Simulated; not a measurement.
An input meant for GaGe9H18⁻, a doped cluster cut from the lattice of germanium (Ga on a surface site) (charge -1, singlet; with a point charge).

```yaml
crystal:
  periodic: [false, false, false]
  atoms:
    - {symbol: Ge, position_ang: [-2.123141, 0.659896, 2.096617]}
    - {symbol: Ge, position_ang: [-2.202259, 3.546320, -0.747032]}
    - {symbol: Ge, position_ang: [0.661019, -2.126158, 2.093630]}
    - {symbol: Ge, position_ang: [3.545794, -2.204424, -0.751638]}
    - {symbol: Ga, position_ang: [0.868252, 0.868119, -0.749891]}
    - {symbol: Ge, position_ang: [-0.592848, -0.593464, 0.640199]}
    - {symbol: Ge, position_ang: [-0.695681, 2.194327, -2.141493]}
    - {symbol: Ge, position_ang: [-3.540731, 2.137336, 0.745697]}
    - {symbol: Ge, position_ang: [2.191228, -0.697228, -2.142980]}
    - {symbol: Ge, position_ang: [2.137266, -3.543551, 0.741203]}
    - {symbol: H, position_ang: [-3.045166, -0.216430, 3.013415]}
    - {symbol: H, position_ang: [-1.316280, 1.575458, 3.073413]}
    - {symbol: H, position_ang: [-3.186301, 4.477756, -1.538486]}
    - {symbol: H, position_ang: [-1.392715, 4.513188, 0.180053]}
    - {symbol: H, position_ang: [-0.215920, -3.048416, 3.009820]}
    - {symbol: H, position_ang: [1.577039, -1.320657, 3.071635]}
    - {symbol: H, position_ang: [4.475732, -3.187905, -1.545160]}
    - {symbol: H, position_ang: [4.514590, -1.395681, 0.174168]}
    - {symbol: H, position_ang: [1.783724, 1.783216, 0.180899]}
    - {symbol: H, position_ang: [-1.554264, -1.553474, -0.146979]}
    - {symbol: H, position_ang: [-1.688650, 1.364387, -3.028732]}
    - {symbol: H, position_ang: [-0.085562, 3.235685, -3.150762]}
    - {symbol: H, position_ang: [-4.498660, 1.252693, -0.116935]}
    - {symbol: H, position_ang: [-4.482956, 3.006145, 1.648957]}
    - {symbol: H, position_ang: [1.357479, -1.690260, -3.027629]}
    - {symbol: H, position_ang: [3.229836, -0.088307, -3.154919]}
    - {symbol: H, position_ang: [1.251071, -4.499838, -0.122125]}
    - {symbol: H, position_ang: [3.005304, -4.487534, 1.642757]}
basis:
  gaussian: {orbitals: STO-3G, point_charges: [{charge: -1.00, position_ang: [7.987, -0.562, 0.699]}]}
total_charge: -1
magnetization: {spin_polarized: true, initial_magnetization: 1}
hamiltonian: {xc: {name: PBE0}}
scf: {lower_state_search: off}
output: {forces: true}
```

```sh
$ dft run in.yaml --threads 2 --pin off --events-out ev --progress --plain --max-ram 32768MiB --backend cuda --devices 0, --max-vram 18GiB
```

Output, abridged:

```
Error: a molecule whose nuclei and cores have a total charge of 337 cannot have a net charge of -1 together with 1 unpaired electrons
```

(1) Something in this input is off. What?

## Answers

(1) The number of unpaired electrons doesn't fit the electron count. The program refused the input.

The run behind this (28 atoms in its input) lasted 0.05 s of wall time on one NVIDIA H100 GPU, with 2 threads of AMD EPYC 7R13. The host and GPU were shared, so the time is rough. The program was a development build.
